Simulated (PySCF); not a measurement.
At (astatine, neutral) across methods

[Xe] 4f14 5d10 6s1 6p6, 2S determinant (an excited configuration). All numbers are calculated (PySCF 2.14, scalar relativity through the core potential, in aug-cc-pVQZ-PP with one added diffuse shell each of s, p, d, f, g type with ECP60MDF (8s8p6d4f3g, 117 functions)).

```
 method  E (hartree)  mean ε 6s α (eV)  mean ε 6p α (eV)  mean ε 6p β (eV)  Σ⟨r²⟩ (bohr²)   ⟨S²⟩
    LDA    -261.6869           -20.806            -7.704            -7.235          71.27  0.752
  TPSSh    -261.9189           -21.532            -8.164            -7.405          71.25  0.753
    PBE    -262.0241           -20.550            -7.573            -7.034          71.39  0.752
r2SCANh    -262.0821           -22.222            -8.455            -7.496          71.22  0.760
   PBE0    -261.9934           -22.737            -8.830            -7.850          71.33  0.756
    UHF   -260.81996           -28.442           -11.873            -9.193          73.00  0.787
 r2SCAN    -262.1085           -21.428            -8.001            -7.194          71.16  0.758
 M06-2X    -261.8416           -25.945           -10.430            -8.516          71.38  0.778
```

Energies and moments cover only the electrons outside the core potential. Spin-orbit coupling, which splits the p, d and f shells strongly at this Z, is absent.
